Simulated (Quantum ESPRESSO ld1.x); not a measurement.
Results of a calculation; reference values are marked as such.
Problem. The aim is the francium ion Fr3+ in [Hg] 6p4. What will ld1.x (Quantum ESPRESSO 7.5) do with this input?

```
 &input
    zed=87.0,
    iswitch=1,
    rel=1,
    lsd=1,
    dft='PW',
    config='[Hg] 6p4 6p4',
    verbosity='high',
    prefix='ld1',
    max_out_wfc=37,
    file_charge='ld1.rho',
 /
```

Solution. Refused. The program stops in occ_spin with "wrong occupations": a shell may stand twice only as spin up and down (lsd = 1) or as its two j (rel = 2, l > 0), within their capacities.

Output (excerpt):

```
     Program LD1 v.7.5 starts

 %%%%%%%%%%%%%%%%%%%%%%%%%%%%%%%%%%%%%%%%%%%%%%%%%%%%%%%%%%%%%%%%%%%%%%%%%%%%%%
     Error in routine occ_spin (1):
     wrong occupations
 %%%%%%%%%%%%%%%%%%%%%%%%%%%%%%%%%%%%%%%%%%%%%%%%%%%%%%%%%%%%%%%%%%%%%%%%%%%%%%

     stopping ...
```

Run on one thread of a shared host, so times are rough (Intel(R) Xeon(R) Processor @ 2.60GHz): 0.49 s of CPU time, 0.52 s wall.
